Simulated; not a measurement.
Family: sandwiches with metal-metal bonds or inorganic rings. Isolated molecules, 0 K electronic values unless said otherwise. Each species was relaxed from one start; no search for lower structures was made at this level. Multiplicities of some members were assumed. In the def2 sets, heavy atoms carry core potentials.

A: Cd2Cp2
B: Fe(P5)2
C: diberyllocene Be2Cp2
D: dilithium stannole Li2[C4H4Sn]
E: Mg2Cp2

**Question.** Order them by HOMO (lowest first) at the level PBE0-D3(BJ)/def2-SVPD // PBE-D3(BJ)/def2-SVP.

**Answer.** B (-6.42 eV), A (-6.32 eV), E (-5.86 eV), C (-5.36 eV), D (-4.85 eV)
